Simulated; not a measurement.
Results of a calculation; reference values are marked as such.
All-electron atom: the radon ion Rn3+ in [Xe] 4f14 5d10 6s1.75 6p3 5f0.25 (fractional occupations, a model configuration). Level of theory: Dirac Kohn-Sham, BLYP, spin-unpolarised, spherical densities, finite nucleus; open shells fill j = l - 1/2 first; Fermi nuclear charge, rms radius 5.6915 fm (a radial shooting solver on a logarithmic mesh with Libxc functionals).

Normalised radial functions P(r) = r R(r) (large component), r in bohr:

| r | 5d3/2 | 6p1/2 | 7s1/2 |
|---|---|---|---|
| 0.000687 | 0.0000 | 0.0044 | 0.0175 |
| 0.0009385 | 0.0000 | 0.0060 | 0.0218 |
| 0.001282 | 0.0001 | 0.0081 | 0.0268 |
| 0.001766 | 0.0001 | 0.0112 | 0.0327 |
| 0.002412 | 0.0003 | 0.0155 | 0.0388 |
| 0.003295 | 0.0006 | 0.0218 | 0.0448 |
| 0.004538 | 0.0013 | 0.0311 | 0.0495 |
| 0.0062 | 0.0028 | 0.0441 | 0.0509 |
| 0.00847 | 0.0059 | 0.0620 | 0.0466 |
| 0.01166 | 0.0127 | 0.0858 | 0.0329 |
| 0.01594 | 0.0263 | 0.1124 | 0.0084 |
| 0.02177 | 0.0530 | 0.1355 | -0.0260 |
| 0.02998 | 0.1031 | 0.1408 | -0.0618 |
| 0.04096 | 0.1828 | 0.1064 | -0.0776 |
| 0.05596 | 0.2903 | 0.0170 | -0.0508 |
| 0.07706 | 0.3915 | -0.1135 | 0.0253 |
| 0.1053 | 0.3920 | -0.1971 | 0.0999 |
| 0.1438 | 0.1884 | -0.1252 | 0.0870 |
| 0.1981 | -0.2254 | 0.1141 | -0.0459 |
| 0.2706 | -0.5666 | 0.2814 | -0.1529 |
| 0.3696 | -0.4625 | 0.1158 | -0.0563 |
| 0.5091 | 0.1789 | -0.2859 | 0.1715 |
| 0.6954 | 0.8779 | -0.4153 | 0.1945 |
| 0.9501 | 1.1179 | -0.0235 | -0.0875 |
| 1.308 | 0.8288 | 0.5733 | -0.3497 |
| 1.787 | 0.3977 | 0.8319 | -0.2087 |
| 2.442 | 0.1188 | 0.6457 | 0.2609 |
| 3.363 | 0.0185 | 0.2882 | 0.6110 |
| 4.594 | 0.0014 | 0.0710 | 0.5102 |
| 6.276 | 0.0000 | 0.0079 | 0.2037 |
| 8.643 | 0.0000 | 0.0003 | 0.0341 |
| 11.81 | 0.0000 | 0.0000 | 0.0021 |

5d3/2: eigenvalue -79.250 eV, 2 radial nodes at r = 0.168, 0.473 bohr, <r> = 1.05 bohr, 90 % of the charge inside 1.55 bohr. 6p1/2: eigenvalue -37.871 eV, 4 radial nodes at r = 0.0585, 0.172, 0.407, 0.962 bohr, <r> = 2.02 bohr, 90 % of the charge inside 2.90 bohr. 7s1/2 (empty): eigenvalue -18.511 eV, 6 radial nodes at r = 0.0173, 0.0703, 0.180, 0.400, 0.878, 2.08 bohr, <r> = 3.83 bohr, 90 % of the charge inside 5.36 bohr.

Time and hardware: the run behind this took 0.3 s of wall time on one thread (processor not recorded).
